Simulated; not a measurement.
Results of a calculation; reference values are marked as such.
All-electron atom: the sulfur ion S3+ in [Ne] 3s2 3p1 (the NIST ground configuration).

Code: a radial shooting solver on a logarithmic mesh with Libxc functionals. Model: non-relativistic Kohn-Sham, LDA (Slater exchange, Perdew-Wang correlation), spin-polarised, spherical densities, point nucleus; open shells are filled with parallel spins first.

Energy parts (hartree):
total: -394.20897
kinetic: 393.46201
electron-nucleus: -920.03075
Hartree: 155.38782
exchange-correlation: -23.02806

Orbitals (lengths in bohr, moments of r in powers of bohr; <r^-3> diverges for s and p1/2; r(max) is where P^2 peaks):
\begin{tabular}{lrrrrrr}
orbital & occ. & eigenvalue (hartree) & <r^-3> & r(max) & <r> & <1/r> \\ \hline
1s up & 1 & -89.37951 & - & 0.06389 & 0.09757 & 15.51 \\
1s down & 1 & -89.37131 & - & 0.06389 & 0.09756 & 15.51 \\
2s up & 1 & -9.23205 & - & 0.3907 & 0.4820 & 3.042 \\
2s down & 1 & -9.22270 & - & 0.3908 & 0.4817 & 3.043 \\
2p up & 3 & -7.29082 & 80.82 & 0.3253 & 0.4423 & 2.958 \\
2p down & 3 & -7.27927 & 80.83 & 0.3254 & 0.4420 & 2.959 \\
3s up & 1 & -1.93886 & - & 1.340 & 1.521 & 0.9103 \\
3s down & 1 & -1.88578 & - & 1.339 & 1.526 & 0.9082 \\
3p up & 1 & -1.50770 & 8.783 & 1.435 & 1.654 & 0.8197 \\
3p down & 0 & -1.45691 & 8.686 & 1.437 & 1.666 & 0.8148 \\
3d up & 0 & -0.90968 & 0.5374 & 1.615 & 1.962 & 0.6213 \\
3d down & 0 & -0.86631 & 0.5226 & 1.636 & 2.005 & 0.6115 \\
4s up & 0 & -0.70270 & - & 3.262 & 3.440 & 0.4023 \\
4s down & 0 & -0.68776 & - & 3.308 & 3.494 & 0.3950 \\
\end{tabular}

The highest occupied level is 3p up at -41.027 eV. The density falls to 0.001 e/bohr^3 at r = 3.10 bohr. Spin moment in Bohr magnetons: 1. For comparison, the ionisation energy in NIST's Atomic Spectra Database is 47.22 eV (semi-empirical). In exact Kohn-Sham theory the highest level is minus the ionisation energy, but local and semilocal functionals leave it too shallow, through self-interaction and a potential that decays too fast; potentials with the right tail come closer. The electron density at the nucleus is 2660 e/bohr^3. Virial ratio -V/T = 2.00190. Summed over all electrons, <r^2> = 10.51 bohr^2, which gives a Langevin (diamagnetic) susceptibility term of -8.33 x 10^-6 cm^3/mol. The spin density at the nucleus is -0.0985 e/bohr^3 (1s -0.1190, 2s -0.0207, 3s 0.0412), a Fermi contact field of -5.17 T.

Run time: the run behind this took 0.1 s of wall time on one thread (processor not recorded).
